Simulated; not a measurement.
Species: Am8+. Configuration: [Hg] 5f4 6p3 (not the ground configuration). All-electron calculation, non-relativistic Kohn-Sham, PBE, spin-polarised, spherical densities, point nucleus; open shells are filled with parallel spins first (spin-orbit coupling, left out, can overturn this in heavy ions); relativity is left out, which matters for an element this heavy. Program: a radial shooting solver on a logarithmic mesh with Libxc functionals.

Unscreened Slater integrals over Kohn-Sham orbitals (cm^-1). They are taken over the spin-up orbitals.

integral,value
"F0(6p,6p)",126540
"F2(6p,6p)",70289
"F0(6p,5f)",145370
"F2(6p,5f)",62072
"G2(6p,5f)",31362
"G4(6p,5f)",25248
"F0(6p,6s)",130680
"G1(6p,6s)",91239
"F0(6p,5d)",152380
"F2(6p,5d)",52848
"G1(6p,5d)",14086
"G3(6p,5d)",14342
"F0(5f,5f)",192150
"F2(5f,5f)",98945
"F4(5f,5f)",65812
"F6(5f,5f)",48766
"F0(5f,6s)",152930
"G3(5f,6s)",33818
"F0(5f,5d)",212830
"F2(5f,5d)",107210
"F4(5f,5d)",70981
"G1(5f,5d)",131490
"G3(5f,5d)",82288
"G5(5f,5d)",59099
"F0(6s,6s)",135470
"F0(6s,5d)",161150
"G2(6s,5d)",18404
"F0(5d,5d)",242810
"F2(5d,5d)",129260
"F4(5d,5d)",88444

Derived for the open shells (J is the average intra-shell exchange parameter used in DFT+U). 5f: F4/F2 = 0.665, F6/F2 = 0.493, J = (286 F2 + 195 F4 + 250 F6)/6435 = 8286 cm^-1. 6p: J = F2/5 = 14060 cm^-1.

The run behind this took 0.22 s on one thread (processor not recorded).
